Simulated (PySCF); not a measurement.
Molecule: SMILES [SiH2]1[Si@H](C)[SiH2][Si@@H]1Br, CH$_{9}$BrSi$_{4}$.

Molfile (atoms numbered from 1):
```
CH9BrSi4
     RDKit          3D

 15 15  0  0  0  0  0  0  0  0999 V2000
    2.0346   -0.9836   -0.0797 C   0  0  0  0  0  0  0  0  0  0  0  0
    1.0049    0.5678   -0.3668 Si  0  0  1  0  0  4  0  0  0  0  0  0
   -0.9666    0.1693   -1.6235 Si  0  0  0  0  0  4  0  0  0  0  0  0
   -2.0415   -0.1951    0.4402 Si  0  0  1  0  0  4  0  0  0  0  0  0
   -1.5016   -2.3107    1.0216 Br  0  0  0  0  0  0  0  0  0  0  0  0
   -0.3901    1.1337    1.4685 Si  0  0  0  0  0  4  0  0  0  0  0  0
    2.5138   -1.3046   -1.0172 H   0  0  0  0  0  0  0  0  0  0  0  0
    1.3967   -1.8012    0.2859 H   0  0  0  0  0  0  0  0  0  0  0  0
    2.8215   -0.7919    0.6656 H   0  0  0  0  0  0  0  0  0  0  0  0
    1.8496    1.6942   -0.8755 H   0  0  0  0  0  0  0  0  0  0  0  0
   -1.4554    1.4454   -2.2398 H   0  0  0  0  0  0  0  0  0  0  0  0
   -1.0102   -0.9322   -2.6328 H   0  0  0  0  0  0  0  0  0  0  0  0
   -3.5096   -0.0362    0.6610 H   0  0  0  0  0  0  0  0  0  0  0  0
    0.0122    0.7648    2.8599 H   0  0  0  0  0  0  0  0  0  0  0  0
   -0.7651    2.5837    1.4119 H   0  0  0  0  0  0  0  0  0  0  0  0
  1  2  1  0
  2  3  1  0
  3  4  1  0
  4  5  1  0
  4  6  1  0
  6  2  1  0
  1  7  1  0
  1  8  1  0
  1  9  1  0
  2 10  1  6
  3 11  1  0
  3 12  1  0
  4 13  1  6
  6 14  1  0
  6 15  1  0
M  END
```

Geometry PBE0-D3(BJ)/def2-SVP throughout; GIAO in PySCF, gas phase, one conformer, non-relativistic; equivalent atoms averaged; functional PBE0.

Question: How do the absolute shieldings σ depend on the basis set? (a selection of nuclei; ppm; last column core-seconds on shared hosts with different chips, so compare them loosely)

Answer: 
| basis set | functions | C1 | Si4 | Si2 | Si3/Si6 | H13 | H12/H14 | H10 | H11/H15 | H7/H8/H9 | core-s |
| --- | --- | --- | --- | --- | --- | --- | --- | --- | --- | --- | --- |
| STO-3G | 68 | 234.5 | 500.1 | 531.1 | 560.2 | 30.11 | 30.58 | 30.58 | 30.63 | 32.31 | 8.1 |
| pcSseg-0 | 104 | 199.5 | 380.0 | 431.4 | 463.9 | 27.27 | 28.80 | 28.36 | 28.56 | 32.19 | 13 |
| 6-31G | 106 | 203.6 | 409.0 | 466.1 | 495.9 | 27.14 | 28.70 | 28.21 | 28.72 | 31.71 | 16 |
| 6-31G* | 136 | 198.1 | 386.9 | 445.2 | 470.6 | 25.85 | 27.70 | 27.10 | 27.77 | 31.18 | 22 |
| cc-pVDZ | 158 | 200.2 | 409.7 | 461.3 | 486.7 | 25.15 | 27.14 | 26.62 | 27.24 | 30.54 | 27 |
| def2-SVP | 163 | 198.1 | 411.0 | 461.0 | 484.8 | 25.24 | 27.21 | 26.70 | 27.21 | 30.69 | 25 |
| pcSseg-1 | 199 | 189.5 | 349.1 | 403.1 | 431.4 | 25.23 | 27.16 | 26.64 | 27.14 | 30.42 | 34 |
| aug-cc-pVDZ | 248 | 199.0 | 410.6 | 459.1 | 488.3 | 25.13 | 27.12 | 26.56 | 27.11 | 30.53 | 53 |
| def2-TZVP | 281 | 191.3 | 334.7 | 386.6 | 416.2 | 25.16 | 27.15 | 26.53 | 27.08 | 30.74 | 61 |

Question: Which nucleus among those listed moves most, in ppm?

Answer: Si4 (silicon bonded to Br, 2 Si, H, in a 4-membered ring): from 334.7 ppm with def2-TZVP to 500.1 ppm with STO-3G. The smallest spread is 1.88 ppm, at H7/H8/H9. Proton shifts span only some 12 ppm, so a few tenths of a ppm matter as much there as several ppm in carbon.

Question: Taking the largest basis, def2-TZVP (281 functions), as the yardstick, rank the others by their worst heavy-atom deviation.

Answer: pcSseg-1 16.4 ppm (199 functions), pcSseg-0 47.7 ppm (104 functions), 6-31G* 58.5 ppm (136 functions), cc-pVDZ 75.0 ppm (158 functions), aug-cc-pVDZ 75.8 ppm (248 functions), def2-SVP 76.3 ppm (163 functions), 6-31G 79.7 ppm (106 functions), STO-3G 165.4 ppm (68 functions).

Relativistic effects, spin–orbit coupling among them, are left out; they matter for Br and for the light atoms bonded to it.

A small basis that lands close on one nucleus may do so by chance; judge by the trend and by all nuclei.
